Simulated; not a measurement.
Results of a calculation; reference values are marked as such.
Ionisation of the actinium ion Ac2+, [Rn] 7s1, to Ac3+, [Rn], under several functionals. Dirac Kohn-Sham, spin-unpolarised, spherical densities, point nucleus; a radial shooting solver on a logarithmic mesh with Libxc functionals.

\begin{tabular}{lrrrrrr}
functional & E(Ac2+) (hartree) & Exc (hartree) & IE (eV) & -e(HOMO) (eV) & <r> HOMO (bohr) & IE error (eV) \\ \hline
PBE & -25785.4568 & -450.1630 & 17.501 & 14.640 & 3.708 & +0.065 \\
LDA (Slater exchange, Perdew-Wang correlation) & -25772.2616 & -436.8562 & 17.738 & 14.938 & 3.677 & +0.302 \\
OLYP & -25793.9429 & -458.8901 & 17.382 & 14.265 & 3.754 & -0.054 \\
Wu-Cohen GGA & -25783.9079 & -448.6045 & 17.375 & 14.598 & 3.684 & -0.061 \\
BLYP & -25786.7070 & -451.4175 & 17.605 & 14.671 & 3.708 & +0.169 \\
\end{tabular}

NIST Atomic Spectra Database: 17.44 eV (semi-empirical). Closest: OLYP. The Delta-SCF values span 0.36 eV, the total energies 21.68 hartree. The highest occupied level is 7s1/2. Spin polarisation and multiplet splitting are left out, so open shells lie too high by an amount that depends on their filling.

Beside tabulated values, note that spin-unpolarised runs miss the spin-polarisation part of the exchange energy of open shells.

Time and hardware: 10 timed runs behind this took 0.2 to 0.23 s of wall time each (median 0.22 s), on one thread (processor not recorded).
